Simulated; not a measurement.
# A relaxation, step by step

CH7ClOSi, singlet, PBE0-D4/def2-TZVP. Settings:

```yaml
hamiltonian: {xc: pbe0, dispersion: d4}
relax: {f_tol: 0.005, max_steps: 200}
```

Start, a step off a saddle point along its unstable mode:

```
atom    x (Å)    y (Å)    z (Å)
 Si1  -0.5272   0.5182   0.9914
  O2  -0.0505   0.2245  -0.6659
  C3   0.2298  -1.0183  -1.2511
  H4  -1.4305  -0.6198   1.0706
  H5  -1.3726   1.7319   1.3101
 Cl6   0.7643   0.0944   2.5551
  H7   0.7021   1.3138  -0.1819
  H8   0.7787   1.7595   0.4085
  H9   1.2338  -1.3490  -0.9744
 H10  -0.5095  -1.7459  -0.9251
 H11   0.1817  -0.9091  -2.3373
```

| step | energy less the last (meV) | largest force component (eV/Å) |
| --- | --- | --- |
| 1 | 1749.7 | 2.179 |
| 6 | 67.0 | 0.163 |
| 11 | 11.8 | 0.159 |
| 16 (rejected trial) | 15.2 | 0.224 |
| 21 | 6.7 | 0.130 |
| 26 | 5.2 | 0.026 |
| 31 | 4.2 | 0.043 |
| 36 | 3.4 | 0.097 |
| 41 | 2.6 | 0.050 |
| 46 | 1.9 | 0.015 |
| 51 | 1.2 | 0.037 |
| 56 (rejected trial) | 3.4 | 0.133 |
| 61 | 0.3 | 0.013 |
| 66 | 0.1 | 0.016 |
| 71 | 0.0 | 0.007 |
| 73 | 0.0 | 0.002 |

Step 21, positions (Å) and forces (eV/Å):

```csv
atom,x,y,z,Fx,Fy,Fz
Si1,-0.923,0.029,1.046,0.015,0.002,-0.004
O2,-0.362,0.062,-0.482,-0.020,-0.020,0.026
C3,0.188,-1.056,-1.148,-0.003,-0.025,-0.038
H4,-1.946,-1.031,1.218,0.015,0.013,-0.008
H5,-1.431,1.382,1.339,0.001,-0.007,0.004
Cl6,0.586,-0.414,2.374,-0.019,0.003,-0.014
H7,1.237,2.258,-0.322,0.095,0.129,0.075
H8,1.646,2.810,-0.016,-0.095,-0.130,-0.076
H9,1.171,-1.308,-0.737,-0.023,0.001,-0.013
H10,-0.466,-1.934,-1.068,0.036,0.051,-0.002
H11,0.300,-0.798,-2.203,-0.002,-0.016,0.051
```

Step 26, positions (Å) and forces (eV/Å):

```csv
atom,x,y,z,Fx,Fy,Fz
Si1,-0.948,0.001,1.077,-0.002,-0.005,0.002
O2,-0.357,0.078,-0.437,-0.014,0.026,0.012
C3,0.204,-1.018,-1.128,0.013,-0.020,-0.010
H4,-1.975,-1.061,1.193,-0.001,-0.002,0.000
H5,-1.460,1.344,1.403,0.005,0.001,-0.002
Cl6,0.531,-0.487,2.420,-0.001,0.001,0.000
H7,1.246,2.244,-0.375,-0.003,-0.006,0.000
H8,1.699,2.808,-0.187,0.003,0.004,-0.001
H9,1.177,-1.287,-0.707,0.001,0.001,-0.001
H10,-0.453,-1.895,-1.088,-0.002,-0.001,-0.001
H11,0.337,-0.728,-2.171,0.001,0.002,0.001
```

Step 46, positions (Å) and forces (eV/Å):

```tsv
atom	x	y	z	Fx	Fy	Fz
Si1	-1.052	-0.133	1.230	0.010	0.006	-0.001
O2	-0.294	0.183	-0.176	-0.004	-0.005	0.013
C3	0.309	-0.801	-0.992	-0.004	0.004	0.002
H4	-2.125	-1.139	1.043	0.007	0.002	0.004
H5	-1.547	1.158	1.742	0.002	-0.006	0.000
Cl6	0.253	-0.934	2.604	-0.015	0.004	-0.011
H7	1.258	2.186	-0.760	0.012	0.010	-0.007
H8	1.784	2.637	-1.039	-0.013	-0.009	0.006
H9	1.191	-1.225	-0.504	0.003	-0.002	0.001
H10	-0.392	-1.609	-1.225	-0.001	-0.005	-0.003
H11	0.616	-0.323	-1.923	0.002	0.001	-0.005
```

Last step (73):

| atom | x (Å) | y (Å) | z (Å) |
| --- | --- | --- | --- |
| Si1 | -0.9854 | -0.1297 | 1.2810 |
| O2 | 0.0105 | 0.1576 | 0.0271 |
| C3 | 0.4550 | -0.8287 | -0.8821 |
| H4 | -2.2399 | -0.7780 | 0.8297 |
| H5 | -1.2071 | 1.1649 | 1.9503 |
| Cl6 | -0.1244 | -1.4288 | 2.6227 |
| H7 | 1.0092 | 2.2917 | -0.9991 |
| H8 | 1.3454 | 2.7946 | -1.4384 |
| H9 | 1.1408 | -1.5271 | -0.3944 |
| H10 | -0.3852 | -1.3914 | -1.3030 |
| H11 | 0.9810 | -0.3250 | -1.6938 |

The run took about 9.2 min on 4 CPU threads of an Intel Xeon (shared host).
